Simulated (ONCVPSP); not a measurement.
**francium (Fr): excitation energies, all-electron against ONCV**

```
Element                 : francium (Fr)
Generator               : ONCVPSP 4.0.1
Type                    : optimised norm-conserving Vanderbilt (ONCV)
Functional              : PBE
Relativity              : scalar-relativistic
Frozen core             : [Xe] 4f14 5d10
Valence charge          : 9
Reference configuration : 6s2 6p6 (charge +1)
Partial waves           : 6s: rc 2.45 bohr, ncon 4, nbas 7, qcut 4.3 1/bohr, local; 6p: rc 2.65 bohr, ncon 4, nbas 9, qcut 4.5 1/bohr, 2 projectors, debl 3.7 Ha; d scattering state at 0.03 Ha: rc 2.55 bohr, ncon 3, nbas 6, qcut 3.4 1/bohr, 2 projectors, debl 1.5 Ha
Local potential         : the s channel
Core correction         : Teter function fitted to the true core (icmod 2), fcfact 0.55
```

In the d channel the program set the typed energies aside and used 0.050, 1.550 Ha.

Energies are relative to the spin-unpolarised reference configuration 6s2 6p6; without spin polarisation the order of configurations can differ from experiment.

| valence configuration | charge | ΔE all-electron (eV) | error AE − PS (meV) |
| --- | --- | --- | --- |
| 6s2 6p6 7s1 | 0 | -4.035 | +162 |
| 6s2 6p6 7s0.5 | +0.5 | -2.501 | +106 |
| 6s2 6p6 7p1 | 0 | -2.429 | +2.2 |
| 6s2 6p6 6d0.5 7s0.5 | 0 | -3.069 | +85 |

Levels in the configuration 6s2 6p6 7s1:

| level | all-electron (eV) | pseudo (eV) |
| --- | --- | --- |
| 6s | -28.456 | -28.231 |
| 6p | -12.208 | -12.019 |
| 7s | -2.169 | -2.238 |

Time and hardware: the ONCVPSP run behind this took 3.2 s on one thread (processor not recorded).
